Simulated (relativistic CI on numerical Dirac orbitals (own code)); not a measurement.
## Line list: Electric-dipole lines, Mc70+

Computed by Dirac-Coulomb-Breit CI, KLI orbitals optimised for each configuration, model QED, unscaled Slater integrals (own radial code, finite nucleus).

Configuration list (outside the closed core [Ar] 3d10): 4s2.4p6.4d9, 4s2.4p6.4d8.4f, 4s2.4p5.4d10, 4s2.4p5.4d9.4f, 4s.4p6.4d10, 4s.4p6.4d9.4f, 4s2.4p6.4d8.5s, 4s2.4p6.4d7.4f.5s, 4s2.4p6.4d8.5p, 4s2.4p6.4d8.5d, 4s2.4p5.4d9.5s, 4s2.4p6.4d7.5s2, 4s2.4p6.4d6.4f.5s2, 4s2.4p5.4d7.4f.5s2, 4s.4p6.4d7.4f.5s2. Double excitations out of closed p, d and f shells are left out; levels of such configurations are missing from the list, as are those of other unlisted configurations, and high levels can miss mixing partners.

| λ vac (Å) | Lower | Upper | A (s⁻¹) | log gf | S velocity/length |
| --- | --- | --- | --- | --- | --- |
| 7.6673 | 4s2.4p6.4d9 2D_5/2 [1] | 4s2.4p6.4d8.5p 4D°_3/2 [185] | 2.56e+13 | -0.05 | 0.91 |
| 7.6690 | 4s2.4p6.4d9 2D_5/2 [1] | 4s2.4p6.4d8.5p 2F°_7/2 [184] | 2.64e+13 | 0.27 | 0.91 |
| 7.6898 | 4s2.4p6.4d9 2D_5/2 [1] | 4s2.4p6.4d8.5p 2D°_5/2 [182] | 1.82e+13 | -0.02 | 0.92 |
| 8.7986 | 4s2.4p6.4d9 2D_3/2 [2] | 4s2.4p5.4d10 2P°_1/2 [177] | 8.99e+13 | 0.32 | 0.99 |
| 19.525 | 4s2.4p6.4d9 2D_5/2 [1] | 4s2.4p6.4d8.4f 2P°_3/2 [61] | 1.82e+13 | 0.62 | 0.80 |
| 19.796 | 4s2.4p6.4d9 2D_5/2 [1] | 4s2.4p6.4d8.4f 2D°_5/2 [56] | 7.04e+12 | 0.39 | 0.72 |
| 19.862 | 4s2.4p6.4d9 2D_5/2 [1] | 4s2.4p6.4d8.4f 2F°_7/2 [54] | 1.38e+13 | 0.81 | 0.81 |
| 19.889 | 4s2.4p6.4d9 2D_5/2 [1] | 4s2.4p6.4d8.4f 2D°_5/2 [52] | 6.22e+12 | 0.35 | 0.71 |
| 19.973 | 4s2.4p6.4d9 2D_3/2 [2] | 4s2.4p6.4d8.4f 2F°_5/2 [78] | 1.16e+13 | 0.62 | 0.80 |
| 20.175 | 4s2.4p6.4d9 2D_3/2 [2] | 4s2.4p6.4d8.4f 2D°_3/2 [77] | 1.09e+13 | 0.42 | 0.72 |
| 21.854 | 4s2.4p6.4d8.4f 2F°_5/2 [3] | 4s2.4p5.4d9.4f 4D_3/2 [97] | 3.55e+12 | 0.01 | 0.87 |
| 21.924 | 4s2.4p6.4d8.4f 4P°_3/2 [4] | 4s2.4p5.4d9.4f 4P_1/2 [99] | 7.54e+12 | 0.04 | 0.87 |
| 21.984 | 4s2.4p6.4d8.4f 2H°_11/2 [20] | 4s2.4p5.4d9.4f 2G_9/2 [120] | 3.89e+12 | 0.45 | 0.88 |
| 21.991 | 4s2.4p6.4d8.4f 4I°_15/2 [15] | 4s2.4p5.4d9.4f 4H_13/2 [116] | 6.90e+12 | 0.85 | 0.87 |
| 22.012 | 4s2.4p6.4d8.4f 2I°_13/2 [6] | 4s2.4p5.4d9.4f 2H_11/2 [100] | 7.15e+12 | 0.79 | 0.87 |
| 22.042 | 4s2.4p6.4d8.4f 4F°_7/2 [5] | 4s2.4p5.4d9.4f 4F_5/2 [96] | 4.05e+12 | 0.25 | 0.88 |
| 22.056 | 4s2.4p6.4d8.4f 4H°_13/2 [18] | 4s2.4p5.4d9.4f 4G_11/2 [118] | 5.23e+12 | 0.66 | 0.87 |
| 22.109 | 4s2.4p6.4d8.4f 4H°_11/2 [9] | 4s2.4p5.4d9.4f 4G_9/2 [101] | 6.25e+12 | 0.66 | 0.87 |
| 22.110 | 4s2.4p6.4d8.4f 2H°_9/2 [12] | 4s2.4p5.4d9.4f 2G_7/2 [103] | 3.84e+12 | 0.35 | 0.88 |
| 22.137 | 4s2.4p6.4d8.4f 4G°_11/2 [24] | 4s2.4p5.4d9.4f 2G_9/2 [123] | 4.01e+12 | 0.47 | 0.88 |
| 22.189 | 4s2.4p6.4d8.4f 4G°_9/2 [7] | 4s2.4p5.4d9.4f 2G_7/2 [98] | 5.49e+12 | 0.51 | 0.88 |
| 22.588 | 4s2.4p6.4d8.4f 2K°_13/2 [37] | 4s2.4p5.4d9.4f 2I_11/2 [133] | 4.35e+12 | 0.60 | 0.84 |
| 23.058 | 4s2.4p6.4d8.4f 4G°_9/2 [7] | 4s2.4p5.4d9.4f 4G_9/2 [89] | 1.71e+12 | 0.13 | 0.95 |
| 23.182 | 4s2.4p6.4d8.4f 2H°_9/2 [12] | 4s2.4p5.4d9.4f 2H_9/2 [95] | 2.50e+12 | 0.30 | 0.94 |
| 23.369 | 4s2.4p6.4d8.4f 2I°_13/2 [6] | 4s2.4p5.4d9.4f 2I_13/2 [87] | 1.60e+12 | 0.26 | 0.97 |
| 23.534 | 4s2.4p6.4d8.4f 4I°_15/2 [15] | 4s2.4p5.4d9.4f 4I_15/2 [105] | 1.55e+12 | 0.31 | 0.98 |
| 25.063 | 4s2.4p6.4d9 2D_3/2 [2] | 4s2.4p6.4d8.4f 2D°_3/2 [72] | 3.30e+12 | 0.10 | 0.67 |
| 25.452 | 4s2.4p6.4d9 2D_3/2 [2] | 4s2.4p6.4d8.4f 2F°_5/2 [70] | 2.43e+12 | 0.15 | 0.76 |
| 25.487 | 4s2.4p6.4d9 2D_5/2 [1] | 4s2.4p6.4d8.4f 2F°_7/2 [28] | 2.28e+12 | 0.25 | 0.76 |
| 25.522 | 4s2.4p6.4d9 2D_5/2 [1] | 4s2.4p6.4d8.4f 2D°_5/2 [27] | 2.24e+12 | 0.12 | 0.66 |

Terms are leading LS components. Brackets give the number of a level in order of energy, since labels repeat. The list gives strong lines, with weight on those to low levels, among the lowest 200 of 2742 levels, so that lines to higher ones, which can be the strongest, are missing. Levels whose partners in the same complex of configurations lie outside the list can be far off, and so can their lines. Rates are taken at the computed energies, electric ones in the length gauge. A velocity-to-length ratio far from 1 marks an uncertain rate.

At this charge energies of transitions that change n are usually good to better than 1 %, and those within a shell (Δn = 0) to a few per cent.

LS names give the leading component of a level, which can be under half, so a name can repeat, a term be missing and a line seem to break the LS rules.

Cost: the run behind this took 1.7 s (wall time) on one thread of Arm Neoverse V2. The host was shared with other jobs.
